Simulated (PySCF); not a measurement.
## Unknown compound

An unknown has the formula C₅H₁₃NOSi₂. Its calculated NMR data are:

1H NMR (300 MHz, computed): δ 6.60 (m, 1H), 6.48 (m, 1H), 6.34 (m, 1H), 5.21 (d, 1H), 4.99 (br s, 1H), 4.95 (s, 3H), 4.71 (br s, 1H), 2.77 (s, 3H), 0.62 (br s, 1H).

13C{1H} NMR (computed): δ 169.7 (C), 146.4 (CH), 146.0 (CH2), 106.6 (CH2), 30.7 (CH3).

One conformer, non-relativistic, fast rotation and ring inversion assumed for equivalent nuclei, no solvent model. Shielding tensors at PBE0/pcSseg-1 (GIAO); GFN2-xTB structure; PySCF 2.14.

References, each an isolated molecule treated in the same way: TMS for 1H (σref 31.72) and 13C (σref 186.93).

Problem. Choose the structure that fits.
A. C=C[Si@H](NC)C(=C)O[SiH3]
B. CC(=O)[C@@H]1C[C@@H]1N([SiH3])[SiH3]
C. C[SiH](C)/C=C\C(=O)N[SiH3]

Solution. A. 

- Rings plus π bonds: 2 (no ring in the answer).
- 5 carbon signals for 5 carbons: no two carbons are equivalent.
- Carbon types of the structure: 1 × C, 1 × CH, 2 × CH2, 1 × CH3, leaving 5 H on heteroatoms.
- δC 169.7: alkene carbon bearing oxygen; an sp2 carbon further deshielded by the attached heteroatom.
- δC 146.4: alkene CH; the olefinic region.
- δC 146.0: terminal =CH2 carbon; the olefinic region.
- δC 106.6: β carbon of an enol-ether or enamine type C=C; the O or N lone pair pushes π density onto this β carbon and shields it.
- δH 6.60, 6.34: hydrogen on a terminal =CH2 carbon; olefinic region.

The others: CC(=O)[C@@H]1C[C@@H]1N([SiH3])[SiH3] would give 6 signals for carbon-bound and other non-exchanging H, not 8; C[SiH](C)/C=C\C(=O)N[SiH3] would give 4 carbon signals, not 5.

Exchangeable OH/NH protons stand at their gas-phase positions; hydrogen bonding in a real sample shifts them, mostly to higher δ. Shifts are as computed. Against solution values, carbons near 30 ppm lie about +3 ppm off and those near 130 ppm about +5 ppm. Of 1211 compounds with measured shifts, 218 miss one by over three times the rms of a fit or turn the order of signals round; such compounds aren't used in these exercises. Multiplicities follow the n + 1 count of equivalent neighbours, as no J values were calculated; m marks all less simple cases, F and P coupling included.

Time and hardware: 3 timed runs behind this (PBE0/pcSseg-1 NMR shielding; inputs of 22 atoms) took 48 s to 2.5 min of wall time each, on one thread of Arm Neoverse V1 or Intel Xeon at 2.5 GHz. The hosts were shared with other jobs, which can slow a run.
